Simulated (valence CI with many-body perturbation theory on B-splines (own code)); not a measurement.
Results of a calculation; reference values are marked as such.
**Ladder of approximations for Fr55+**

Level of theory: relativistic CI+MBPT: four valence electrons over a frozen Dirac-Fock core [Ar] 3d10, radial functions for each j: 11 s, 11 p, 9 d, 7 f, 5 g, 2 h, 1 i, with the one-electron correlation potential Σ1 (screened to all orders), the two-electron term Σ2, the three-electron term Σ3, Breit, model QED; selected single and double excitations, second order for the rest (own B-spline code, finite nucleus).

No measured spectrum was set against this ion. As an estimate, large intervals hold to a few tenths of a per cent, small ones and those within an open d or f shell to about a per cent.

Each rung adds one term. CI alone is the Dirac-Coulomb CI over the frozen core; QED comes last and gives the full result, which names the levels. Energies are above (4s^2 4p1/2^2) J=0 on the same rung, in eV.

Levels are named by their leading jj configuration (3d3/2^4 stands for four electrons in 3d with j = 3/2), which in mixed levels can hold well under half, so a name can repeat and another be missing. Letters in brackets count levels of one name in rising energy.

```tsv
Level	CI alone	+ Σ1	+ Σ2	+ Σ3	+ Breit	Full
(4s^2 4p1/2 4p3/2) J=1	225.82	226.23	226.54	226.56	224.02	224.20
(4s^2 4p1/2 4p3/2) J=2	231.35	231.76	232.00	232.01	229.39	229.56
(4s 4p1/2^2 4p3/2) J=2	358.12	358.36	358.71	358.75	358.11	355.89
(4s 4p1/2^2 4p3/2) J=1	377.11	377.35	377.05	377.07	376.40	374.25
(4s^2 4p1/2 4d3/2) J=2	427.06	427.14	427.26	427.30	424.19	423.81
(4s^2 4p1/2 4d3/2) J=1	452.10	452.20	451.13	451.13	448.20	447.73
(4s^2 4p3/2^2) J=2	461.29	462.11	462.63	462.64	457.57	457.90
(4s^2 4p3/2^2) J=0	472.95	473.77	474.14	474.13	469.16	469.49
(4s^2 4p1/2 4d5/2) J=2	488.07	488.32	487.80	487.83	483.93	483.63
(4s^2 4p1/2 4d5/2) J=3	489.21	489.47	489.11	489.13	485.07	484.79
(4s 4p1/2^2 4d3/2) J=1	560.77	560.69	560.75	560.81	559.82	557.03
(4s 4p1/2^2 4d3/2) J=2	565.78	565.71	565.72	565.77	564.69	561.91
(4s 4p1/2 4p3/2^2) J=2 [a]	578.87	579.51	580.26	580.31	577.20	575.17
(4s 4p1/2 4p3/2^2) J=3	590.55	591.20	591.72	591.77	588.45	586.44
(4s 4p1/2 4p3/2^2) J=0	597.51	598.15	598.68	598.71	595.63	593.64
(4s 4p1/2 4p3/2^2) J=1 [a]	607.73	608.38	608.40	608.42	605.24	603.24
(4s 4p1/2 4p3/2^2) J=2 [b]	609.93	610.57	610.42	610.44	607.12	605.18
(4s 4p1/2 4p3/2^2) J=1 [b]	611.94	612.60	612.15	612.16	609.07	607.02
(4s 4p1/2^2 4d5/2) J=3	618.50	618.59	618.24	618.30	616.23	613.59
(4s 4p1/2^2 4d5/2) J=2	628.71	628.80	628.28	628.30	626.36	623.67
(4s^2 4p3/2 4d3/2) J=2	674.23	674.74	674.11	674.13	668.70	668.34
(4s^2 4p3/2 4d3/2) J=3	676.38	676.88	676.49	676.50	670.84	670.60
(4s^2 4p3/2 4d3/2) J=1	676.51	677.02	676.49	676.51	671.02	670.73
(4s^2 4p3/2 4d3/2) J=0	676.44	676.95	676.45	676.47	671.10	670.80
(4s^2 4p1/2 4f5/2) J=3	704.69	704.88	704.54	704.49	699.93	699.52
(4s^2 4p3/2 4d5/2) J=4	708.85	709.50	709.86	709.90	703.35	703.25
(4s^2 4p1/2 4f5/2) J=2	712.34	712.54	712.12	712.03	707.59	707.18
(4s^2 4p3/2 4d5/2) J=2	715.48	716.14	716.16	716.20	709.76	709.62
(4s^2 4p1/2 4f7/2) J=3	724.25	724.56	724.06	723.98	718.97	718.60
(4s^2 4p1/2 4f7/2) J=4	724.55	724.86	724.51	724.42	719.22	718.87
(4s^2 4p3/2 4d5/2) J=3	732.14	732.80	732.00	731.99	725.53	725.40
```

Problem. How does the ionisation energy move along the ladder, and which term matters most?

Solution. CI alone 3561.8, + Σ1 3563.9, + Σ2 3564.3, + Σ3 3564.2, + Breit 3558.7, + QED 3558.5 eV. The largest step is Breit, -5.5 eV. NIST lists 3556 ± 5 eV (theoretical).

Cost: the run behind this needed 3.3 min on one thread of Arm Neoverse V1. The host was shared with other jobs.
